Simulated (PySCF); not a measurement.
A made-up structure of CHBOS, singlet:

```xyz
5
angstrom
B 1.0791 -1.3914 2.0497
C -0.3912 1.2015 -1.5477
O -0.4978 -0.7276 -1.0268
S -0.0368 -0.8790 0.6129
H -0.1501 1.6464 -0.6163
```

It is relaxed with PBE-D4/def2-SVP and then PBE0-D4/def2-TZVP (PySCF 2.14 with density fitting (its default auxiliary sets; JK sets also for MP2 and CCSD(T))). Atoms count as bonded within 1.22 times the sum of their covalent radii (H–H: 0.88 Å). The end point is not checked to be a true minimum.

Task: Does its bonding change? (Judge from chemistry; the calculation decides.)

Result: Computed: Yes. Formed: C2–O3; broken: O3–S4.

Where it ends: The first stage lowers the energy by 5.71 eV in 32 steps. It ends as a complex of CHO ([CH][O]) + BS:
| atom | x (Å) | y (Å) | z (Å) |
| --- | --- | --- | --- |
| B1 | 1.1707 | -1.5913 | 2.1374 |
| C2 | -0.6035 | 1.0474 | -1.3572 |
| O3 | -0.8651 | -0.0687 | -1.2790 |
| S4 | 0.2667 | -1.2981 | 0.7774 |
| H5 | 0.0284 | 1.7277 | -0.7489 |

Labels in which every atom is bracketed show which atoms are joined, not bond orders.

For scale, one of the runs: PBE0-D4/def2-TZVP relaxation, 136 basis functions, launched by `OMP_NUM_THREADS=2 python run.py`. Hardware: 2 CPU threads of an AMD EPYC 7B13, shared host. Wall time 83 s; peak host memory 1.3 GiB.
